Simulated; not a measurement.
Cn I, configuration [Rn] 5f14 6d10 7s2 (a chosen configuration; the ground configuration is not known). Calculated with a radial shooting solver on a logarithmic mesh with Libxc functionals: scalar-relativistic Kohn-Sham, r2SCAN, spin-polarised, spherical densities, finite nucleus; meta-GGA in the generalised Kohn-Sham scheme; Fermi nuclear charge, rms radius 6.07 fm (estimated from 0.836 A^(1/3) + 0.57 fm).

Normalised radial functions P(r) = r R(r), r in bohr:

r	6p	7s	6d
0.0009719	0.0059	0.0523	0.0000
0.001328	0.0094	0.0591	0.0001
0.001814	0.0149	0.0651	0.0001
0.002478	0.0236	0.0690	0.0003
0.003359	0.0365	0.0690	0.0006
0.004588	0.0564	0.0626	0.0014
0.006268	0.0849	0.0468	0.0030
0.008564	0.1235	0.0194	0.0065
0.0117	0.1699	-0.0192	0.0138
0.01586	0.2139	-0.0614	0.0275
0.02166	0.2359	-0.0935	0.0531
0.02959	0.1993	-0.0895	0.0949
0.04043	0.0705	-0.0294	0.1515
0.05523	-0.1371	0.0714	0.2034
0.07546	-0.3052	0.1354	0.2025
0.1023	-0.2414	0.0687	0.0941
0.1397	0.1162	-0.1093	-0.1214
0.1909	0.4281	-0.1753	-0.2842
0.2607	0.1869	0.0363	-0.1633
0.3562	-0.4461	0.2516	0.2154
0.4866	-0.5423	0.0609	0.4248
0.6595	0.2152	-0.3129	0.1285
0.901	1.0023	-0.2890	-0.4579
1.231	1.0397	0.2038	-0.8276
1.682	0.5825	0.6544	-0.7954
2.297	0.1942	0.7250	-0.5395
3.139	0.0374	0.5026	-0.2776
4.254	0.0038	0.2377	-0.1095
5.811	0.0001	0.0708	-0.0294
7.939	0.0000	0.0123	-0.0049

6p: eigenvalue -62.590 eV, 4 radial nodes at r = 0.0453, 0.128, 0.287, 0.615 bohr, <r> = 1.17 bohr, 90 % of the charge inside 1.67 bohr. 7s: eigenvalue -9.613 eV, 6 radial nodes at r = 0.0101, 0.0446, 0.116, 0.251, 0.510, 1.10 bohr, <r> = 2.44 bohr, 90 % of the charge inside 3.58 bohr. 6d: eigenvalue -8.407 eV, 3 radial nodes at r = 0.118, 0.302, 0.709 bohr, <r> = 1.74 bohr, 90 % of the charge inside 2.67 bohr.

Run time: the calculation behind this took 0.45 s on one thread (processor not recorded).
